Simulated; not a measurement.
Reactions of C$_{2}$H$_{7}$NSe (`CC(N)[SeH]`).

Calculated with an electronic-structure code (gas phase, PBE0-D4/def2-TZVP geometries, no zero-point term in ΔE). CCSD(T)/CBS adds triple-zeta CCSD(T) − MP2 to the extrapolated MP2 energy (def2 sets, frozen cores). This one scheme is used for every species. DFT in def2-TZVPP. Triplets are unrestricted, without spin–orbit coupling. Elements past krypton have def2 core potentials. For Ge, Se, Sn, Te outer-core shells are correlated without core-valence functions, which leaves a few kJ/mol of doubt a bond. Scalar relativity is left out up to krypton. Each species was taken in one conformer, which may not be the lowest.

```json
{"reaction": "`CC(N)[SeH]` + H₂Te → `CC([SeH])[TeH]` + NH₃", "CCSD(T)/CBS(def2) (kJ/mol)": "-41"}
{"reaction": "`CC(N)[SeH]` → `[CH2]` (triplet) + `NC[SeH]`", "CCSD(T)/CBS(def2) (kJ/mol)": "?"}
{"reaction": "`CC(N)[SeH]` + H–F → `NC(F)[SeH]` + CH₄", "CCSD(T)/CBS(def2) (kJ/mol)": "?"}
{"reaction": "`CC(N)[SeH]` + `[SH][SnH3]` → `[SH][SnH2][SeH]` + `CCN`", "CCSD(T)/CBS(def2) (kJ/mol)": "-125"}
{"reaction": "`CC(N)[SeH]` + `C[O][GeH2][CH3]` → `C[O][GeH]([CH3])[SeH]` + `CCN`", "CCSD(T)/CBS(def2) (kJ/mol)": "?"}
{"reaction": "`CC(N)[SeH]` + propene → `C=C(C)[SeH]` + `CCN`", "CCSD(T)/CBS(def2) (kJ/mol)": "-3"}
{"reaction": "`CC(N)[SeH]` + CH₃NH₂ → `CNC(C)N` + H₂Se", "CCSD(T)/CBS(def2) (kJ/mol)": "-2"}
{"reaction": "`CC(N)[SeH]` + `C=O` → acetaldehyde + `NC[SeH]`", "CCSD(T)/CBS(def2) (kJ/mol)": "-21"}
{"reaction": "`CC(N)[SeH]` + `OPO` → `OP(O)[SeH]` + `CCN`", "CCSD(T)/CBS(def2) (kJ/mol)": "-65"}
{"reaction": "`CC(N)[SeH]` + H₂S → `NC(S)[SeH]` + CH₄", "CCSD(T)/CBS(def2) (kJ/mol)": "4"}
```

Fill in the missing values. (An estimate is asked.)

The calculation gave: `CC(N)[SeH]` → `[CH2]` (triplet) + `NC[SeH]`: +449.7 kJ/mol; `CC(N)[SeH]` + H–F → `NC(F)[SeH]` + CH₄: +25.7 kJ/mol; `CC(N)[SeH]` + `C[O][GeH2][CH3]` → `C[O][GeH]([CH3])[SeH]` + `CCN`: -108.9 kJ/mol.

Largest T1 diagnostic: 0.015, for `C=O`.

Wall-clock times of runs on species here (2 to 15 atoms): PBE0-D4/def2-TZVPP single point (25 runs), 0.15 to 15 s each on 2 to 4 threads, plus one NVIDIA H100 GPU for one of the runs; PBE0-D4/def2-TZVP vibrational analysis (23 runs), 1.2 s to 4.3 min each on 2 to 4 threads. They ran on various AMD EPYC, Arm Neoverse and Intel Xeon processors (where recorded). Some hosts and some GPUs were shared with other jobs. The program was a development build.
